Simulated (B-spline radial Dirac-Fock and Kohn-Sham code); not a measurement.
# Form factor and incoherent scattering function of Rf²⁹⁺

System: rutherfordium as Rf²⁹⁺ in the configuration [Xe] 4f14 5d7 (predicted ground configuration).

The run's input, task.json:

```json
{"items": [{
  "Z": 104,
  "q": 29,
  "cfg": [[1, 0, 2], [2, 0, 2], [2, 1, 6], [3, 0, 2], [3, 1, 6], [3, 2, 10], [4, 0, 2], [4, 1, 6], [4, 2, 10], [4, 3, 14], [5, 0, 2], [5, 1, 6], [5, 2, 7]],
  "A": 267,
  "rrms": 5.9532,
  "do": ["scatter"],
  "s": [0.0, 0.05, 0.1, 0.15, 0.2, 0.25, 0.3, 0.35, 0.4, 0.45, 0.5, 0.6, 0.7, 0.8, 0.9, 1.0, 1.1, 1.2, 1.4, 1.6, 1.8, 2.0, 2.5, 3.0, 3.5, 4.0, 5.0, 6.0],
  "pz": [0, 0.1, 0.14, 0.2, 0.28, 0.39, 0.55, 0.77, 1.1, 1.5, 2.1, 3.0, 4.2, 6.0, 8.4, 12.0, 17.0, 23.0, 33.0, 46.0, 65.0],
  "hv_scatter": [2000, 5000, 8047.8, 10000, 20000, 30000, 500000, 1000000]
}]}
```

Launch: `python xray_run.py task.json out`

Method: configuration-average Dirac-Fock orbitals. Computed with a radial finite-basis atomic code. f₀ is the Fourier transform of the spherical electron density, S the Waller-Hartree incoherent function, and s = sin θ/λ.

```
s (Å⁻¹)      f₀       S
      0  75.000   0.000
   0.05  74.835   0.134
    0.1  74.346   0.531
   0.15  73.543   1.170
    0.2  72.448   2.023
   0.25  71.086   3.054
    0.3  69.490   4.223
   0.35  67.695   5.490
    0.4  65.739   6.820
   0.45  63.663   8.184
    0.5  61.503   9.557
    0.6  57.076  12.276
    0.7  52.712  14.912
    0.8  48.591  17.458
    0.9  44.822  19.914
      1  41.446  22.273
    1.1  38.453  24.518
    1.2  35.804  26.626
    1.4  31.320  30.394
    1.6  27.608  33.609
    1.8  24.437  36.419
      2  21.726  38.965
    2.5  16.848  44.623
      3  14.105  49.492
    3.5  12.376  53.524
      4  10.911  56.686
      5   8.239  61.082
      6   6.352  64.059
```

f₀ starts at the number of electrons, 75, and has fallen to half at s ≈ 1.14 Å⁻¹. The sum of ⟨r²⟩ over the electrons is 8.954 bohr².
